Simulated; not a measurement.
```yaml
crystal:
  periodic: [false, false, false]
  atoms:
    - {symbol: Ge, position_ang: [0.705242, -1.474405, -2.049293]}
    - {symbol: Ge, position_ang: [1.748444, 0.376786, -0.579044]}
    - {symbol: Ge, position_ang: [-1.472375, -1.379591, 1.869293]}
    - {symbol: Ge, position_ang: [0.138719, 2.328623, 0.132808]}
    - {symbol: Te, position_ang: [-1.389949, 1.139043, 1.962005]}
    - {symbol: Te, position_ang: [0.862682, -1.851487, 0.700881]}
    - {symbol: Te, position_ang: [-0.592763, 0.861021, -2.036640]}
basis:
  gaussian: {orbitals: def2-TZVP, initial_orbitals: start.molden}
hamiltonian: {xc: {name: CAM-B3LYP}, dispersion: d4}
scf: {omitted_lower_state_checks: [starts]}
output: {orbitals: {seedname: orbitals}}
```

The file start.molden holds the orbitals of an earlier run on this structure, at another level or in another basis.

```sh
$ dft run in.yaml --threads 4 --pin off --events-out ev --progress --plain --max-ram 4787MiB
```

(1) Does this run fit into the memory that it is given?

## Answers

(1) No. It has 342 basis functions, and the program plans for 6 GiB where 5 GiB are given.

The CAM-B3LYP-D4/def2-TZVP single point behind this (7 atoms in its input) lasted 16 s of wall time on 4 threads of Intel Xeon at 2.5 GHz. The host was shared, and the program was a development build.
